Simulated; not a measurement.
W, configuration [Xe] 4f14 5d4 6s2. Method: Dirac Kohn-Sham, RPBE, spin-unpolarised, spherical densities, finite nucleus; open shells fill j = l - 1/2 first; Fermi nuclear charge, rms radius 5.3658 fm; computed with a radial shooting solver on a logarithmic mesh with Libxc functionals.

Unscreened Slater integrals over Kohn-Sham orbitals (hartree). Large and small components are both included. Empty in this configuration: 5d5/2.

F0(5d3/2,5d3/2): 0.44929
F2(5d3/2,5d3/2): 0.22281
F0(5d3/2,6s1/2): 0.32886
G2(5d3/2,6s1/2): 0.095027
F0(5d3/2,4f7/2): 0.59924
F2(5d3/2,4f7/2): 0.12980
G3(5d3/2,4f7/2): 0.043122
G5(5d3/2,4f7/2): 0.033309
F0(5d3/2,4f5/2): 0.60007
F2(5d3/2,4f5/2): 0.12773
G1(5d3/2,4f5/2): 0.048713
G3(5d3/2,4f5/2): 0.041714
F0(5d3/2,5d5/2): 0.43833
F2(5d3/2,5d5/2): 0.21646
G2(5d3/2,5d5/2): 0.21622
G4(5d3/2,5d5/2): 0.13939
F0(6s1/2,6s1/2): 0.28173
F0(6s1/2,4f7/2): 0.37248
G3(6s1/2,4f7/2): 0.0097302
F0(6s1/2,4f5/2): 0.37273
G3(6s1/2,4f5/2): 0.0095348
F0(6s1/2,5d5/2): 0.32482
G2(6s1/2,5d5/2): 0.10119
F0(4f7/2,4f7/2): 1.5077
F2(4f7/2,4f7/2): 0.72692
F4(4f7/2,4f7/2): 0.45822
F6(4f7/2,4f7/2): 0.33028
F0(4f7/2,4f5/2): 1.5193
F2(4f7/2,4f5/2): 0.73272
F4(4f7/2,4f5/2): 0.46193
G2(4f7/2,4f5/2): 0.72989
G4(4f7/2,4f5/2): 0.46024
G6(4f7/2,4f5/2): 0.33177
F0(4f7/2,5d5/2): 0.57493
F2(4f7/2,5d5/2): 0.11907
F4(4f7/2,5d5/2): 0.054191
G1(4f7/2,5d5/2): 0.044888
G3(4f7/2,5d5/2): 0.038445
G5(4f7/2,5d5/2): 0.029781
F0(4f5/2,4f5/2): 1.5311
F2(4f5/2,4f5/2): 0.73876
F4(4f5/2,4f5/2): 0.46583
F0(4f5/2,5d5/2): 0.57567
F2(4f5/2,5d5/2): 0.11713
F4(4f5/2,5d5/2): 0.052926
G1(4f5/2,5d5/2): 0.042859
G3(4f5/2,5d5/2): 0.037093
G5(4f5/2,5d5/2): 0.028818
F0(5d5/2,5d5/2): 0.42807
F2(5d5/2,5d5/2): 0.21095
F4(5d5/2,5d5/2): 0.13576

The calculation behind this took 0.18 s on one thread (processor not recorded).
